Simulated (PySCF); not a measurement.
## Static response to an electric field

Compound: In(H2O)Et3, C6H17InO.
Structure used (PBE0-D3(BJ)/def2-SVP), in Å, numbered top down from 1:
```
atom  x, y, z in Å
In1    0.1187    0.0349   -0.4592
O2    -0.0677   -0.0384    1.9956
H3    -0.5831   -0.8211    2.2277
H4    -0.5996    0.7104    2.2928
C5     2.2990   -0.0394   -0.5937
C6     2.9088   -1.3446   -0.0969
H7     2.6943    0.8189   -0.0247
H8     2.5791    0.1462   -1.6453
H9     4.0110   -1.3554   -0.1751
H10    2.6650   -1.5323    0.9620
H11    2.5398   -2.2144   -0.6652
C12   -0.9652    1.9453   -0.5494
C13   -0.2844    3.0999    0.1767
H14   -1.9837    1.7790   -0.1560
H15   -1.1049    2.1975   -1.6148
H16   -0.8519    4.0456    0.1088
H17   -0.1445    2.8985    1.2539
H18    0.7218    3.3003   -0.2263
C19   -1.0782   -1.8050   -0.6112
C20   -2.4715   -1.6928   -0.0033
H21   -0.5103   -2.6301   -0.1462
H22   -1.1533   -2.0706   -1.6796
H23   -3.0535   -2.6293   -0.0749
H24   -2.4446   -1.4287    1.0700
H25   -3.0684   -0.9055   -0.4926
```

Level: B3LYP/def2-SVPD (PySCF), static field, nuclei fixed, core orbitals frozen in the response. The polarisability tensor in these axes (au):

```
x   135.89  -0.76  -1.42
y    -0.76 134.80   1.14
z    -1.42   1.14 102.06
```

Question: Diagonalise the tensor; give its mean and Δα, where Δα² is half the sum of the squared differences of the eigenvalues.

Answer: Principal values 101.96, 134.41 and 136.38 au; mean 124.25 au = 18.41 Å³ = 20.49 × 10⁻⁴⁰ C²·m²/J; Δα = 33.48 au (27 % of the mean).

Question: What is the dipole moment, and where does it point?

Answer: (-1.43, -0.04, 2.02) D, 2.48 D in size, pointing from the negative to the positive side. Measured along this direction, the outermost atoms are H8 at the negative end and H24 and H4 at the positive end.

Question: Find the Langevin capture rate constant for NO+ (29.998 u) meeting this molecule (220.032 u), k = 2.342 × 10⁻⁹ cm³/s × √(α in Å³ / reduced mass in u).

Answer: The reduced mass is 26.40 u, so k = 1.96 × 10⁻⁹ cm³/s. The formula leaves out the permanent dipole, which adds to the capture rate.

Question: Rayleigh depolarisation ratio (linearly polarised light, static tensor)?

Answer: ρ = 3Δα²/(45ᾱ² + 4Δα²) = 3362.1/(694694 + 4482.8) = 0.00481.

Question: Orientational against electronic polarisability at 500 K (dilute gas, rigid molecules)?

Answer: In Gaussian units μ²/3kT = 29.69 Å³ against 18.41 Å³, a ratio of 1.61; the Debye molar polarisation (4π/3)N_A(α + μ²/3kT) is 121.3 cm³/mol, leaving out the vibrational part.

Question: Refractivity n − 1 of an ideal gas of it at 273.15 K and 1 atm, from the electronic α?

Answer: N = p/kT = 2.6868 × 10¹⁹ cm⁻³, so n − 1 = 2π × N × 18.41 × 10⁻²⁴ cm³ = 3108 × 10⁻⁶ at long wavelengths, for an ideal gas.

Isolated species at its PBE0-D3(BJ)/def2-SVP geometry (one conformer only). Atoms past krypton carry effective core potentials; spin–orbit coupling is left out.

Run time: the TDDFT B3LYP/def2-SVPD run behind this (25 atoms in its input) needed 2.5 min on one thread of Arm Neoverse V2, with a peak memory of 1.5 GiB. The host was shared with other jobs, which can slow a run.
